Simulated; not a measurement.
The numbers below are computed, except where a source is named.
Q: Coherent X-ray form factor from a spherical all-electron density. Level of theory: non-relativistic Kohn-Sham, TPSS, spin-polarised, spherical densities, point nucleus; meta-GGA in the generalised Kohn-Sham scheme (a radial shooting solver on a logarithmic mesh with Libxc functionals).

sin(theta)/lambda (1/angstrom)  f0 (electrons)
0.05                                    44.947
0.1                                     44.788
0.15                                    44.524
0.2                                     44.160
0.25                                    43.698
0.3                                     43.144
0.4                                     41.783
0.5                                     40.132
0.6                                     38.257
0.8                                     34.106
1                                       29.858
1.25                                    25.034
1.5                                     21.150
2                                       16.176

The species is in the configuration that NIST lists as its ground one. Which atom or ion scatters so?

A: The radium ion Ra43+, [Kr] 4d9. Extrapolating in s^2 from the first two rows gives f0(0) = 45.0, near the electron count 45; among species with that count, the fall with angle is slower the higher Z, and the table is that of Z = 88; from so few rows the species is fixed only to a neighbour or two.

The run behind this took 0.13 s (wall time) on one thread (processor not recorded).
